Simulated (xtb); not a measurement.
Someone meant to run GFN2-xTB in xtb on C6H10O, charge +1, doublet, geometry from GFN2-xTB (a state made from the parent by changing its charge; the spin is typed, not shown lowest), atoms displaced at random by about 0.06 Å a coordinate.

Here is a job for xtb.
```
$ xtb mol.xyz --gfn 2 --chrg 1 --uhf 1 --hess --json

# file mol.xyz
17

O      2.24221836     0.43101600    -0.04132036
C      1.08699237     0.18864378     0.15411692
C      0.08581487     1.36785375     0.14434319
C     -1.23356540     0.91489276    -0.56356434
C     -1.66904173    -0.32076356    -0.15318293
C     -0.72228104    -1.40140237    -0.34808331
C      0.53413132    -1.20585764     0.47123881
H     -0.12312278     1.42985679     1.29130353
H      0.65087705     2.13790655    -0.03866403
H     -1.87722782     1.87715856    -0.39160140
H     -0.95716445     1.04037843    -1.63411626
H     -2.68859255    -0.52793364    -0.69898113
H     -2.08990620    -0.30001794     0.96822798
H     -1.21907283    -2.31322854     0.06969489
H     -0.36287604    -1.49331286    -1.46269767
H      1.31019630    -1.83889243     0.26272125
H      0.30155329    -1.15021883     1.59313365
```

What the program printed (banner, timings and long lists left out):

```
   ID    Z sym.   atoms
    1    8 O      1
    2    6 C      2-7
    3    1 H      8-17

           -------------------------------------------------
          |                Calculation Setup                |
           -------------------------------------------------

           -------------------------------------------------
          |                 G F N 2 - x T B                 |
           -------------------------------------------------

          ...................................................
          :                      SETUP                      :
          :.................................................:
          :  # basis functions                  38          :
          :  # atomic orbitals                  38          :
          :  # shells                           24          :
          :  # electrons                        39          :
          :  max. iterations                   250          :
          :  Hamiltonian                  GFN2-xTB          :
          :  restarted?                      false          :
          :  GBSA solvation                  false          :
          :  PC potential                    false          :
          :  electronic temp.          300.0000000     K    :
          :  accuracy                    1.0000000          :
          :  -> integral cutoff          0.2500000E+02      :
          :  -> integral neglect         0.1000000E-07      :
          :  -> SCF convergence          0.1000000E-05 Eh   :
          :  -> wf. convergence          0.1000000E-03 e    :
          :  Broyden damping             0.4000000          :
          :  net charge                          1          :
          :  unpaired electrons                  1          :
          ...................................................

 iter      E             dE          RMSdq      gap      omega  full diag
   1    -21.7034346 -0.217034E+02  0.363E+00    4.42       0.0  T
   2    -21.7499585 -0.465239E-01  0.205E+00    3.33       1.0  T
   3    -21.7472421  0.271646E-02  0.117E+00    3.83       1.0  T
   4    -21.7418048  0.543725E-02  0.782E-01    3.40       1.0  T
   5    -21.7551431 -0.133383E-01  0.298E-01    3.55       1.0  T
   6    -21.7565776 -0.143450E-02  0.135E-01    3.54       1.0  T
   7    -21.7566624 -0.848746E-04  0.968E-02    3.53       1.0  T
   8    -21.7567166 -0.541709E-04  0.501E-02    3.53       1.0  T
   9    -21.7567351 -0.184948E-04  0.890E-03    3.53       2.7  T
[...]
         :: total energy             -21.454853662619 Eh    ::
[...]
       3    276.16    -0.46432 ( 99.89%)    -0.55020 (  0.11%)    -0.46441
   ------------------------------------------------------------------------

   temp. (K)  partition function   enthalpy   heat capacity  entropy
                                   cal/mol     cal/K/mol   cal/K/mol   J/K/mol
 298.15  VIB   11.3                 2221.656     18.309     12.221
         ROT  0.194E+06              888.752      2.981     27.176
         INT  0.220E+07             3110.408     21.290     39.397
         TR   0.941E+27             1481.254      4.968     39.644
         TOT                        4591.6624    26.2582    79.0410   330.7076

       T/K    H(0)-H(T)+PV         H(T)/Eh          T*S/Eh         G(T)/Eh
   ------------------------------------------------------------------------
    298.15    0.731728E-02    0.144747E+00    0.375549E-01    0.107192E+00
   ------------------------------------------------------------------------

         :::::::::::::::::::::::::::::::::::::::::::::::::::::
         ::                  THERMODYNAMIC                  ::
         :::::::::::::::::::::::::::::::::::::::::::::::::::::
         :: total free energy         -21.347661933843 Eh   ::
         ::.................................................::
         :: total energy              -21.454853665409 Eh   ::
         :: zero point energy           0.137429383276 Eh   ::
         :: G(RRHO) w/o ZPVE           -0.030237651709 Eh   ::
         :: G(RRHO) contrib.            0.107191731567 Eh   ::
         :::::::::::::::::::::::::::::::::::::::::::::::::::::
imag cut-off (cm-1) :    5.00
 found            2  significant imaginary frequencies
 writing imag mode distorted coords to xtbhess.xyz
 for further optimization.

           -------------------------------------------------
          | TOTAL ENERGY              -21.454853665409 Eh   |
          | TOTAL ENTHALPY            -21.310107002387 Eh   |
          | TOTAL FREE ENERGY         -21.347661933843 Eh   |
          | GRADIENT NORM               0.315530750916 Eh/α |
          | HOMO-LUMO GAP               3.524177838421 eV   |
           -------------------------------------------------
########################################################################
[WARNING] Runtime exception occurred
-1- hessian_numhess: Hessian on incompletely optimized geometry!
########################################################################

normal termination of xtb
```

Question: Diagnose this run.

Answer: --hess was run on a geometry that wasn't optimised. The run ends without an error, but with the wrong result: -21.45485 Eh against -21.52175 Eh for the correct input (41.98 kcal/mol). Signs: gap 3.52 eV in place of 3.57 eV; gradient norm 0.316 Eh/bohr in place of 0.001 Eh/bohr. Mend: use --ohess.
```diff
-$ xtb mol.xyz --gfn 2 --chrg 1 --uhf 1 --hess --json
+$ xtb mol.xyz --gfn 2 --chrg 1 --uhf 1 --ohess --json
```
